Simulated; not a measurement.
Reaction (ligand exchange at the Si–C bond): `C/C=N\[SiH2]C` + HCl → `C/C=N\[SiH2]Cl` + CH₄

Computed with an electronic-structure code on PBE0-D4/def2-TZVP structures; ΔE is electronic, products minus reactants. CBS: MP2 limit from def2 TZ/QZ plus the TZ coupled-cluster correction, frozen cores. This one scheme is used for every species. Double bonds are as drawn, so ΔE can hold a change between cis and trans. DFT in def2-TZVPP. Each species was taken in one conformer, which may not be the lowest.

`C/C=N\[SiH2]C`:

Cartesian coordinates in Å:
```
C -0.081 1.327 -1.905
C -0.380 -0.115 -1.644
N -0.525 -0.699 -0.540
Si -0.441 -0.153 1.103
C 0.757 -1.255 2.010
H 0.828 1.413 -2.510
H 0.041 1.898 -0.986
H -0.889 1.766 -2.499
H -0.485 -0.719 -2.560
H -1.815 -0.292 1.654
H -0.025 1.274 1.289
H 0.790 -0.995 3.071
H 1.765 -1.148 1.602
H 0.459 -2.301 1.917
```

HCl:

Z-matrix (Å, degrees):
```
Cl
H 1 1.279
```

`C/C=N\[SiH2]Cl`:

```xyz
11

C    -0.679   -0.600   -1.374
C     0.187   -1.124   -0.278
N     0.628   -0.513    0.727
Si    0.597    1.019    1.459
Cl   -0.483    2.533    0.530
H    -1.596   -1.196   -1.427
H    -0.170   -0.736   -2.334
H    -0.932    0.449   -1.239
H     0.460   -2.185   -0.387
H    -0.005    0.853    2.798
H     1.993    1.500    1.526
```

CH₄:

Z-matrix (Å, degrees):
```
C
H 1 1.090
H 1 1.090 2 109.5
H 1 1.090 2 109.5 3 -120.0
H 1 1.090 2 109.5 3 120.0
```

```csv
level,ΔE (kcal/mol)
PBE0-D4,-27.2
SCS-MP2/def2-QZVPP,-27.7
```

(1) What does CCSD(T)/CBS give? (An estimate is asked.)

Largest T1 diagnostic among the species: 0.012.

## Answers

(1) Computed: -27.0 kcal/mol. The listed levels differ from it by -0.2, -0.7 kcal/mol.

In def2-TZVPP, CCSD(T) changes the Hartree–Fock value by +3.0 kcal/mol (the triples alone add +0.0 kcal/mol) and MP2 changes it by +1.7 kcal/mol.

CCSD(T)/CBS has its own doubt, a few kJ/mol and more with outer-core shells, so smaller differences from it don't rank the levels.

Wall-clock times of runs on species here (2 to 14 atoms): PBE0-D4/def2-TZVPP single point (4 runs), 0.2 to 3.6 s each on 2 to 4 threads; CCSD(T)/def2-QZVPP single point (2 runs), 0.95 to 4.8 s each on 2 threads; PBE0-D4/def2-TZVP relaxation (4 runs), 0.65 to 33 s each on 2 to 4 threads; CCSD(T)/def2-TZVPP single point (4 runs), 0.25 s to 5.1 min each on 2 to 4 threads. They ran on Arm Neoverse V1 or Arm Neoverse V2 (where recorded). Some hosts were shared, and the program was a development build.
